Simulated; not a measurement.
Method: PBE-D3(BJ)/def2-SVP. No frequencies were computed at this level.

Input:
```yaml
crystal:
  periodic: [false, false, false]
  atoms:
    - { symbol: Zr, position_ang: [-0.122764, 0.19352, -0.295861] }
    - { symbol: N, position_ang: [-1.64334, 0.381559, -1.608328] }
    - { symbol: C, position_ang: [-2.845928, 0.767925, -0.886352] }
    - { symbol: C, position_ang: [-1.852743, -0.901168, -2.264733] }
    - { symbol: H, position_ang: [-3.690441, 0.907644, -1.581246] }
    - { symbol: H, position_ang: [-3.159711, -0.004129, -0.144825] }
    - { symbol: H, position_ang: [-2.67295, 1.719784, -0.364651] }
    - { symbol: H, position_ang: [-2.208991, -1.684479, -1.557372] }
    - { symbol: H, position_ang: [-2.615132, -0.814431, -3.056621] }
    - { symbol: H, position_ang: [-0.914083, -1.237083, -2.730762] }
    - { symbol: N, position_ang: [1.553624, -0.334369, -1.279293] }
    - { symbol: C, position_ang: [2.680244, -0.561239, -0.393308] }
    - { symbol: C, position_ang: [1.935411, 0.538623, -2.372325] }
    - { symbol: H, position_ang: [3.500763, -1.073624, -0.923743] }
    - { symbol: H, position_ang: [3.104681, 0.388895, 0.006661] }
    - { symbol: H, position_ang: [2.376157, -1.203803, 0.447213] }
    - { symbol: H, position_ang: [2.377945, 1.493882, -2.014573] }
    - { symbol: H, position_ang: [2.693509, 0.057463, -3.014098] }
    - { symbol: H, position_ang: [1.055565, 0.763896, -2.98979] }
    - { symbol: N, position_ang: [-0.01479, 1.862491, 0.830314] }
    - { symbol: C, position_ang: [0.531112, 2.987882, 0.096345] }
    - { symbol: C, position_ang: [0.71041, 1.672667, 2.073815] }
    - { symbol: H, position_ang: [0.389129, 3.928995, 0.655618] }
    - { symbol: H, position_ang: [1.625585, 2.886749, -0.082936] }
    - { symbol: H, position_ang: [0.015236, 3.083422, -0.869536] }
    - { symbol: H, position_ang: [1.794341, 1.466238, 1.909963] }
    - { symbol: H, position_ang: [0.650461, 2.5771, 2.702074] }
    - { symbol: H, position_ang: [0.268728, 0.844669, 2.644734] }
    - { symbol: Br, position_ang: [-0.712293, -1.73398, 1.238807] }
basis:
  gaussian: { orbitals: def2-svp }
hamiltonian:
  xc: pbe
  dispersion: d3bj
relax:
  max_steps: 150
```

Output:

```
[...]
these checks for a lower state are left out or cut short: starts, cluster_reference, orbital_swaps, neighbouring_geometries, increment
3131 factors; their error is unknown
mean field -82275.70585922 eV, -3023.5764218498 hartree, gradient 1.1e-5 eV, S^2 0.000000; 0 other end points of the search recorded, 0 dependent functions left out
reference -82275.70594467 eV, -3023.5764249903 hartree; 61, 61 occupied and 218, 218 virtual orbitals, 3131 factors
relax step   9: F+E_penalty+E_count = -82276.57353212 eV  Δ(F+E_penalty+E_count) = -4.661e-2 eV  max|allowed force component| = 2.773e-1 eV/Å  Δτ_max = 0.1950 Å  (32 SCF iters, accepted)
these checks for a lower state are left out or cut short: starts, cluster_reference, orbital_swaps, neighbouring_geometries, increment
3131 factors; their error is unknown
mean field -82275.74080191 eV, -3023.5777059702 hartree, gradient 1.4e-5 eV, S^2 0.000000; 0 other end points of the search recorded, 0 dependent functions left out
reference -82275.74088664 eV, -3023.5777090839 hartree; 61, 61 occupied and 218, 218 virtual orbitals, 3131 factors
relax step  10: F+E_penalty+E_count = -82276.60866502 eV  Δ(F+E_penalty+E_count) = -3.513e-2 eV  max|allowed force component| = 2.569e-1 eV/Å  Δτ_max = 0.1906 Å  (33 SCF iters, accepted)
these checks for a lower state are left out or cut short: starts, cluster_reference, orbital_swaps, neighbouring_geometries, increment
3131 factors; their error is unknown
mean field evaluation 96: about -82275.7716 eV, gradient 9.9e-6 eV
mean field -82275.77157353 eV, -3023.5788368061 hartree, gradient 9.9e-6 eV, S^2 0.000000; 0 other end points of the search recorded, 0 dependent functions left out
reference -82275.77165795 eV, -3023.5788399086 hartree; 61, 61 occupied and 218, 218 virtual orbitals, 3131 factors
relax step  11: F+E_penalty+E_count = -82276.63861850 eV  Δ(F+E_penalty+E_count) = -2.995e-2 eV  max|allowed force component| = 3.245e-1 eV/Å  Δτ_max = 0.1949 Å  (32 SCF iters, accepted)
these checks for a lower state are left out or cut short: starts, cluster_reference, orbital_swaps, neighbouring_geometries, increment
3131 factors; their error is unknown
mean field -82275.79602345 eV, -3023.5797353243 hartree, gradient 9.3e-6 eV, S^2 0.000000; 0 other end points of the search recorded, 0 dependent functions left out
reference -82275.79610755 eV, -3023.5797384149 hartree; 61, 61 occupied and 218, 218 virtual orbitals, 3131 factors
relax step  12: F+E_penalty+E_count = -82276.66337757 eV  Δ(F+E_penalty+E_count) = -2.476e-2 eV  max|allowed force component| = 2.750e-1 eV/Å  Δτ_max = 0.1949 Å  (33 SCF iters, accepted)
these checks for a lower state are left out or cut short: starts, cluster_reference, orbital_swaps, neighbouring_geometries, increment
3131 factors; their error is unknown
mean field -82275.82018305 eV, -3023.5806231732 hartree, gradient 1.1e-5 eV, S^2 0.000000; 0 other end points of the search recorded, 0 dependent functions left out
reference -82275.82026711 eV, -3023.5806262624 hartree; 61, 61 occupied and 218, 218 virtual orbitals, 3131 factors
relax step  13: F+E_penalty+E_count = -82276.68728539 eV  Δ(F+E_penalty+E_count) = -2.391e-2 eV  max|allowed force component| = 1.396e-1 eV/Å  Δτ_max = 0.1948 Å  (34 SCF iters, accepted)
these checks for a lower state are left out or cut short: starts, cluster_reference, orbital_swaps, neighbouring_geometries, increment
3131 factors; their error is unknown
mean field -82275.83555297 eV, -3023.5811880074 hartree, gradient 9.2e-6 eV, S^2 0.000000; 0 other end points of the search recorded, 0 dependent functions left out
reference -82275.83563700 eV, -3023.5811910954 hartree; 61, 61 occupied and 218, 218 virtual orbitals, 3131 factors
relax step  14: F+E_penalty+E_count = -82276.70291507 eV  Δ(F+E_penalty+E_count) = -1.563e-2 eV  max|allowed force component| = 2.336e-1 eV/Å  Δτ_max = 0.1924 Å  (33 SCF iters, accepted)
these checks for a lower state are left out or cut short: starts, cluster_reference, orbital_swaps, neighbouring_geometries, increment
3131 factors; their error is unknown
mean field -82275.85094002 eV, -3023.5817534710 hartree, gradient 1.0e-5 eV, S^2 0.000000; 0 other end points of the search recorded, 0 dependent functions left out
reference -82275.85102429 eV, -3023.5817565679 hartree; 61, 61 occupied and 218, 218 virtual orbitals, 3131 factors
relax step  15: F+E_penalty+E_count = -82276.71786773 eV  Δ(F+E_penalty+E_count) = -1.495e-2 eV  max|allowed force component| = 1.531e-1 eV/Å  Δτ_max = 0.1950 Å  (33 SCF iters, accepted)
these checks for a lower state are left out or cut short: starts, cluster_reference, orbital_swaps, neighbouring_geometries, increment
3131 factors; their error is unknown
mean field evaluation 128: about -82275.8589 eV, gradient 5.1e-1 eV
mean field -82275.85958898 eV, -3023.5820713144 hartree, gradient 9.1e-6 eV, S^2 0.000000; 0 other end points of the search recorded, 0 dependent functions left out
reference -82275.85967369 eV, -3023.5820744274 hartree; 61, 61 occupied and 218, 218 virtual orbitals, 3131 factors
relax step  16: F+E_penalty+E_count = -82276.72665354 eV  Δ(F+E_penalty+E_count) = -8.786e-3 eV  max|allowed force component| = 1.907e-1 eV/Å  Δτ_max = 0.1926 Å  (33 SCF iters, accepted)
these checks for a lower state are left out or cut short: starts, cluster_reference, orbital_swaps, neighbouring_geometries, increment
3131 factors; their error is unknown
mean field -82275.86790046 eV, -3023.5823767555 hartree, gradient 2.2e-5 eV, S^2 0.000000; 0 other end points of the search recorded, 0 dependent functions left out
reference -82275.86798561 eV, -3023.5823798850 hartree; 61, 61 occupied and 218, 218 virtual orbitals, 3131 factors
relax step  17: F+E_penalty+E_count = -82276.73529971 eV  Δ(F+E_penalty+E_count) = -8.646e-3 eV  max|allowed force component| = 2.084e-1 eV/Å  Δτ_max = 0.1010 Å  (33 SCF iters, accepted)
these checks for a lower state are left out or cut short: starts, cluster_reference, orbital_swaps, neighbouring_geometries, increment
3131 factors; their error is unknown
mean field -82275.87441085 eV, -3023.5826160080 hartree, gradient 2.6e-5 eV, S^2 0.000000; 0 other end points of the search recorded, 0 dependent functions left out
reference -82275.87449691 eV, -3023.5826191707 hartree; 61, 61 occupied and 218, 218 virtual orbitals, 3131 factors
relax step  18: F+E_penalty+E_count = -82276.74324433 eV  Δ(F+E_penalty+E_count) = -7.945e-3 eV  max|allowed force component| = 8.488e-2 eV/Å  Δτ_max = 0.1571 Å  (31 SCF iters, accepted)
these checks for a lower state are left out or cut short: starts, cluster_reference, orbital_swaps, neighbouring_geometries, increment
3131 factors; their error is unknown
mean field -82275.87799961 eV, -3023.5827478927 hartree, gradient 2.3e-5 eV, S^2 0.000000; 0 other end points of the search recorded, 0 dependent functions left out
reference -82275.87808717 eV, -3023.5827511105 hartree; 61, 61 occupied and 218, 218 virtual orbitals, 3131 factors
relax step  19: F+E_penalty+E_count = -82276.74744104 eV  Δ(F+E_penalty+E_count) = -4.197e-3 eV  max|allowed force component| = 1.209e-1 eV/Å  Δτ_max = 0.1561 Å  (31 SCF iters, accepted)
these checks for a lower state are left out or cut short: starts, cluster_reference, orbital_swaps, neighbouring_geometries, increment
3131 factors; their error is unknown
mean field evaluation 160: about -82275.8797 eV, gradient 2.2e-5 eV
mean field -82275.87969352 eV, -3023.5828101424 hartree, gradient 2.2e-5 eV, S^2 0.000000; 0 other end points of the search recorded, 0 dependent functions left out
reference -82275.87978143 eV, -3023.5828133731 hartree; 61, 61 occupied and 218, 218 virtual orbitals, 3131 factors
relax step  20: F+E_penalty+E_count = -82276.75031442 eV  Δ(F+E_penalty+E_count) = -2.873e-3 eV  max|allowed force component| = 6.047e-2 eV/Å  Δτ_max = 0.0439 Å  (33 SCF iters, accepted)
these checks for a lower state are left out or cut short: starts, cluster_reference, orbital_swaps, neighbouring_geometries, increment
3131 factors; their error is unknown
mean field -82275.88067613 eV, -3023.5828462529 hartree, gradient 2.2e-5 eV, S^2 0.000000; 0 other end points of the search recorded, 0 dependent functions left out
reference -82275.88076468 eV, -3023.5828495069 hartree; 61, 61 occupied and 218, 218 virtual orbitals, 3131 factors
relax step  21: F+E_penalty+E_count = -82276.75187604 eV  Δ(F+E_penalty+E_count) = -1.562e-3 eV  max|allowed force component| = 1.386e-2 eV/Å  Δτ_max = 0.0568 Å  (32 SCF iters, accepted)
these checks for a lower state are left out or cut short: starts, cluster_reference, orbital_swaps, neighbouring_geometries, increment
3131 factors; their error is unknown
mean field -82275.88045867 eV, -3023.5828382613 hartree, gradient 2.1e-5 eV, S^2 0.000000; 0 other end points of the search recorded, 0 dependent functions left out
reference -82275.88054793 eV, -3023.5828415415 hartree; 61, 61 occupied and 218, 218 virtual orbitals, 3131 factors
relax step  22: F+E_penalty+E_count = -82276.75232097 eV  Δ(F+E_penalty+E_count) = -4.449e-4 eV  max|allowed force component| = 2.500e-2 eV/Å  Δτ_max = 0.0668 Å  (32 SCF iters, accepted)
these checks for a lower state are left out or cut short: starts, cluster_reference, orbital_swaps, neighbouring_geometries, increment
3131 factors; their error is unknown
mean field -82275.88050112 eV, -3023.5828398212 hartree, gradient 2.2e-5 eV, S^2 0.000000; 0 other end points of the search recorded, 0 dependent functions left out
reference -82275.88059043 eV, -3023.5828431035 hartree; 61, 61 occupied and 218, 218 virtual orbitals, 3131 factors
relax step  23: F+E_penalty+E_count = -82276.75246529 eV  Δ(F+E_penalty+E_count) = -1.443e-4 eV  max|allowed force component| = 1.506e-2 eV/Å  Δτ_max = 0.0077 Å  (35 SCF iters, accepted)
these checks for a lower state are left out or cut short: starts, cluster_reference, orbital_swaps, neighbouring_geometries, increment
3131 factors; their error is unknown
mean field -82275.88056741 eV, -3023.5828422576 hartree, gradient 2.2e-5 eV, S^2 0.000000; 0 other end points of the search recorded, 0 dependent functions left out
reference -82275.88065669 eV, -3023.5828455384 hartree; 61, 61 occupied and 218, 218 virtual orbitals, 3131 factors
relax step  24: F+E_penalty+E_count = -82276.75251108 eV  Δ(F+E_penalty+E_count) = -4.579e-5 eV  max|allowed force component| = 8.986e-3 eV/Å  Δτ_max = 0.0048 Å  (35 SCF iters, accepted)
3131 factors; their error is unknown
mean field evaluation 192: about -82038.8337 eV, gradient 3.0e2 eV
mean field -82275.88056741 eV, -3023.5828422576 hartree, gradient 3.6e-5 eV, S^2 0.000000; 1 other end points of the search recorded, 0 dependent functions left out
reference -82275.88065669 eV, -3023.5828455384 hartree; 61, 61 occupied and 218, 218 virtual orbitals, 3131 factors
Total energy: -82276.75260035 eV, -3023.6148888769 hartree
Atom 0 at     0.242755     0.059400    -0.128492 Å, force    -0.001454     0.008693    -0.006551 eV/Å
Atom 1 at    -1.614263     0.101518    -0.972102 Å, force    -0.000864    -0.000713    -0.000175 eV/Å
Atom 2 at    -2.740156     1.000740    -0.855262 Å, force    -0.000141     0.001506    -0.000443 eV/Å
Atom 3 at    -1.876567    -1.072074    -1.786440 Å, force    -0.000897    -0.000702     0.000412 eV/Å
Atom 4 at    -3.055960     1.401612    -1.849017 Å, force    -0.000460    -0.000017     0.000342 eV/Å
Atom 5 at    -3.633648     0.497194    -0.411136 Å, force     0.000301    -0.000142    -0.000030 eV/Å
Atom 6 at    -2.483490     1.867212    -0.213051 Å, force     0.000567    -0.000399     0.000613 eV/Å
Atom 7 at    -2.721054    -1.685306    -1.389130 Å, force     0.000217     0.000047    -0.000111 eV/Å
Atom 8 at    -2.118476    -0.808753    -2.845066 Å, force     0.000653    -0.000092     0.000286 eV/Å
Atom 9 at    -0.984469    -1.741461    -1.815578 Å, force     0.000116     0.000478    -0.001151 eV/Å
Atom 10 at     1.632628     0.066161    -1.621838 Å, force     0.001502    -0.000552    -0.001568 eV/Å
Atom 11 at     2.992789     0.030714    -1.114074 Å, force     0.000726    -0.001248     0.000802 eV/Å
Atom 12 at     1.540884     0.008612    -3.063510 Å, force    -0.000378     0.001208    -0.000930 eV/Å
Atom 13 at     3.537318    -0.894538    -1.421435 Å, force     0.000042     0.000209     0.000081 eV/Å
Atom 14 at     3.596111     0.907260    -1.455011 Å, force    -0.000507    -0.000188     0.000759 eV/Å
Atom 15 at     2.999872     0.047505     0.001415 Å, force    -0.000231     0.001082    -0.000029 eV/Å
Atom 16 at     2.053181     0.875681    -3.546950 Å, force     0.000572    -0.000626    -0.000289 eV/Å
Atom 17 at     2.012637    -0.916732    -3.476189 Å, force     0.000192     0.000112     0.000283 eV/Å
Atom 18 at     0.481156     0.024494    -3.388764 Å, force    -0.000461    -0.000324     0.000723 eV/Å
Atom 19 at     0.486750     1.745528     0.993602 Å, force     0.000144     0.000883     0.001498 eV/Å
Atom 20 at     1.457837     2.816399     0.982696 Å, force    -0.000362     0.001291    -0.001243 eV/Å
Atom 21 at    -0.467788     1.823737     2.085368 Å, force     0.000827    -0.000474     0.001195 eV/Å
Atom 22 at     0.972231     3.816199     0.870675 Å, force     0.000134     0.000229     0.000339 eV/Å
Atom 23 at     2.053525     2.850440     1.927756 Å, force    -0.000011     0.000029    -0.000556 eV/Å
Atom 24 at     2.165805     2.693591     0.138441 Å, force    -0.000191    -0.000829    -0.000560 eV/Å
Atom 25 at     0.027762     1.802479     3.085880 Å, force    -0.000085    -0.000108     0.000232 eV/Å
Atom 26 at    -1.093188     2.748465     2.037112 Å, force     0.000103    -0.000995    -0.000142 eV/Å
Atom 27 at    -1.169990     0.957082     2.060395 Å, force    -0.001108     0.000628    -0.000142 eV/Å
Atom 28 at     0.515540    -2.048059     1.344893 Å, force     0.001051    -0.008985     0.006352 eV/Å
Dipole moment:    -0.079104     0.605864    -0.423659 e Å
```

Cost: about 14 core-minutes (a rough figure).
